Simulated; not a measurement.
Polarisability of the actinium ion Ac2+, [Rn] 7s1, at imaginary frequency. Method: scalar-relativistic Kohn-Sham, LDA (Slater exchange, Perdew-Wang correlation), spin-polarised, spherical densities, finite nucleus; open shells are filled with parallel spins first (spin-orbit coupling, left out, can overturn this in heavy ions); Fermi nuclear charge, rms radius 5.6697 fm; computed with a radial shooting solver on a logarithmic mesh with Libxc functionals. Response by self-consistent Sternheimer equations with the Hartree and adiabatic LDA kernel, the relativistic mass of each level held fixed and spin-orbit coupling left out.

| w (hartree) | alpha1(iw) (bohr^3) | alpha2(iw) (bohr^5) |
|---|---|---|
| 0.00266 | 49.93 | 4469 |
| 0.0143 | 49.67 | 2386 |
| 0.0360 | 48.24 | 826.8 |
| 0.0697 | 44.23 | 423.5 |
| 0.118 | 36.94 | 301.8 |
| 0.186 | 28.03 | 239.6 |
| 0.280 | 20.14 | 186.9 |
| 0.413 | 14.35 | 136.3 |
| 0.605 | 10.20 | 92.21 |
| 0.892 | 6.965 | 57.87 |
| 1.35 | 4.384 | 33.21 |
| 2.12 | 2.480 | 16.79 |
| 3.59 | 1.218 | 7.045 |
| 6.94 | 0.4593 | 2.208 |
| 17.5 | 0.1063 | 0.3926 |

Static values: alpha1 = 49.94 bohr^3 (7.401 angstrom^3; uncoupled 70.93), alpha2 = 4624 bohr^5, alpha3 = 9816 bohr^7. C6 = 459.9, C8 = 36960, triple-dipole C9 = 15160 atomic units. One-pole (London) frequency 4 C6 / (3 alpha1^2) = 0.246 hartree, against 0.560 for minus the highest occupied eigenvalue.

The run behind this took 2.3 s (wall time) on one thread (processor not recorded).
